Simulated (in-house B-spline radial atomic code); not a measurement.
Ionisation energies along the 22-electron series, configuration [Ar] 3d4, as differences of self-consistent energies. NIST's values go from ground level to ground level; the uncertainty of those that are theory runs from under 0.1 % in few-electron ions to several per cent in heavy many-electron ones. Computed with an all-electron radial atomic-structure program (B-spline basis): non-relativistic Hartree-Fock, average of the configuration, point nuclei.

This level leaves out relativity, spin-orbit splitting included, which matters for heavy ions.

```json
{"ion": "U70+", "configuration after": "[Ar] 3d3", "ionisation energy (eV)": "8459.8", "IE/(q+1)² (eV)": "1.6782", "-ε less Coulomb ΔSCF (eV)": "2.4642", "tabulated value (eV)": "8650", "tabulated kind": "tabulated theory", "computed minus tabulated (eV)": "-190"}
{"ion": "Np71+", "configuration after": "[Ar] 3d3", "ionisation energy (eV)": "8688.5", "IE/(q+1)² (eV)": "1.676", "-ε less Coulomb ΔSCF (eV)": "2.4653", "tabulated value (eV)": "8890", "tabulated kind": "tabulated theory", "computed minus tabulated (eV)": "-202"}
{"ion": "Pu72+", "configuration after": "[Ar] 3d3", "ionisation energy (eV)": "8920.1", "IE/(q+1)² (eV)": "1.6739", "-ε less Coulomb ΔSCF (eV)": "2.4663", "tabulated value (eV)": "9130", "tabulated kind": "tabulated theory", "computed minus tabulated (eV)": "-210"}
{"ion": "Am73+", "configuration after": "[Ar] 3d3", "ionisation energy (eV)": "9154.8", "IE/(q+1)² (eV)": "1.6718", "-ε less Coulomb ΔSCF (eV)": "2.4673", "tabulated value (eV)": "9380", "tabulated kind": "tabulated theory", "computed minus tabulated (eV)": "-225"}
{"ion": "Cm74+", "configuration after": "[Ar] 3d3", "ionisation energy (eV)": "9392.5", "IE/(q+1)² (eV)": "1.6698", "-ε less Coulomb ΔSCF (eV)": "2.4683", "tabulated value (eV)": "9630", "tabulated kind": "tabulated theory", "computed minus tabulated (eV)": "-237"}
{"ion": "Bk75+", "configuration after": "[Ar] 3d3", "ionisation energy (eV)": "9633.2", "IE/(q+1)² (eV)": "1.6678", "-ε less Coulomb ΔSCF (eV)": "2.4693", "tabulated value (eV)": "9880", "tabulated kind": "tabulated theory", "computed minus tabulated (eV)": "-247"}
{"ion": "Cf76+", "configuration after": "[Ar] 3d3", "ionisation energy (eV)": "9877.0", "IE/(q+1)² (eV)": "1.6659", "-ε less Coulomb ΔSCF (eV)": "2.4703", "tabulated value (eV)": "10140", "tabulated kind": "tabulated theory", "computed minus tabulated (eV)": "-263"}
{"ion": "Es77+", "configuration after": "[Ar] 3d3", "ionisation energy (eV)": "?", "IE/(q+1)² (eV)": "?", "-ε less Coulomb ΔSCF (eV)": "?", "tabulated value (eV)": "?", "tabulated kind": "tabulated theory", "computed minus tabulated (eV)": "?"}
{"ion": "Fm78+", "configuration after": "[Ar] 3d3", "ionisation energy (eV)": "10373.6", "IE/(q+1)² (eV)": "1.6622", "-ε less Coulomb ΔSCF (eV)": "2.4721", "tabulated value (eV)": "10660", "tabulated kind": "tabulated theory", "computed minus tabulated (eV)": "-286"}
{"ion": "Md79+", "configuration after": "[Ar] 3d3", "ionisation energy (eV)": "10626.4", "IE/(q+1)² (eV)": "1.6604", "-ε less Coulomb ΔSCF (eV)": "2.473", "tabulated value (eV)": "10930", "tabulated kind": "tabulated theory", "computed minus tabulated (eV)": "-304"}
{"ion": "No80+", "configuration after": "[Ar] 3d3", "ionisation energy (eV)": "?", "IE/(q+1)² (eV)": "?", "-ε less Coulomb ΔSCF (eV)": "?", "tabulated value (eV)": "?", "tabulated kind": "tabulated theory", "computed minus tabulated (eV)": "?"}
{"ion": "Lr81+", "configuration after": "[Ar] 3d3", "ionisation energy (eV)": "11141.2", "IE/(q+1)² (eV)": "1.6569", "-ε less Coulomb ΔSCF (eV)": "2.4748", "tabulated value (eV)": "11470", "tabulated kind": "tabulated theory", "computed minus tabulated (eV)": "-329"}
{"ion": "Rf82+", "configuration after": "[Ar] 3d3", "ionisation energy (eV)": "?", "IE/(q+1)² (eV)": "?", "-ε less Coulomb ΔSCF (eV)": "?", "tabulated value (eV)": "?", "tabulated kind": "tabulated theory", "computed minus tabulated (eV)": "?"}
{"ion": "Db83+", "configuration after": "[Ar] 3d3", "ionisation energy (eV)": "11668.0", "IE/(q+1)² (eV)": "1.6536", "-ε less Coulomb ΔSCF (eV)": "2.4765", "tabulated value (eV)": "12040", "tabulated kind": "tabulated theory", "computed minus tabulated (eV)": "-372"}
{"ion": "Sg84+", "configuration after": "[Ar] 3d3", "ionisation energy (eV)": "11935.9", "IE/(q+1)² (eV)": "1.652", "-ε less Coulomb ΔSCF (eV)": "2.4773", "tabulated value (eV)": "12320", "tabulated kind": "tabulated theory", "computed minus tabulated (eV)": "-384"}
```

(1) Fill in the row of Es77+.

(2) Fill in the row of No80+.

(3) Fill in the row of Rf82+.

Answers

(1) ionisation energy (eV): 10123.8; IE/(q+1)² (eV): 1.664; -ε less Coulomb ΔSCF (eV): 2.4712; tabulated value (eV): 10400; computed minus tabulated (eV): -276.

(2) ionisation energy (eV): 10882.3; IE/(q+1)² (eV): 1.6586; -ε less Coulomb ΔSCF (eV): 2.4739; tabulated value (eV): 11200; computed minus tabulated (eV): -318.

(3) ionisation energy (eV): 11403.1; IE/(q+1)² (eV): 1.6553; -ε less Coulomb ΔSCF (eV): 2.4756; tabulated value (eV): 11750; computed minus tabulated (eV): -347.

Run times: 30 timed runs behind this took 0.03 to 0.11 s of wall time each (median 0.05 s), on one thread (processor not recorded).
